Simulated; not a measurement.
Fl, 114 electrons, occupied as [Rn] 5f14 6d10 7p4 (a chosen configuration; the ground configuration is not known). Calculated with a radial shooting solver on a logarithmic mesh with Libxc functionals: scalar-relativistic Kohn-Sham, exchange-only r2SCAN, spin-polarised, spherical densities, finite nucleus; open shells are filled with parallel spins first (spin-orbit coupling, left out, can overturn this in heavy ions); meta-GGA in the generalised Kohn-Sham scheme; Fermi nuclear charge, rms radius 6.1 fm (estimated from 0.836 A^(1/3) + 0.57 fm).

Normalised radial functions P(r) = r R(r), r in bohr:

```
   r/bohr * 5f down, o 7p up, + 7p down (the largest magnitude, 1.34, reaches the edge; | marks zero, & curves that meet)
 0.001888                             &
 0.003076                             &
 0.005011                             &
 0.008097                             *&
  0.01319                             *&
  0.02149                             *&
  0.03473                             |&
  0.05657                            &|  *
  0.09216                           & |        *
   0.1501                             |+o             *
   0.2426                             |+o      *
   0.3953            *            &   |
   0.6439  *                          | &
    1.041                *            |    &
    1.695                       &   * |
    2.762                o+           *
    4.499                     &       *
     7.27                          +o *
    11.84                             &
```

5f down: eigenvalue -103.40 eV, 1 radial node at r = 0.292 bohr, <r> = 0.672 bohr, 90 % of the charge inside 1.01 bohr. 7p up: eigenvalue -4.970 eV, 5 radial nodes at r = 0.0441, 0.125, 0.277, 0.579, 1.33 bohr, <r> = 3.27 bohr, 90 % of the charge inside 4.84 bohr. 7p down: eigenvalue -2.877 eV, 5 radial nodes at r = 0.0441, 0.125, 0.277, 0.578, 1.32 bohr, <r> = 3.48 bohr, 90 % of the charge inside 5.35 bohr.

The run behind this took 0.32 s (wall time) on one thread (processor not recorded).
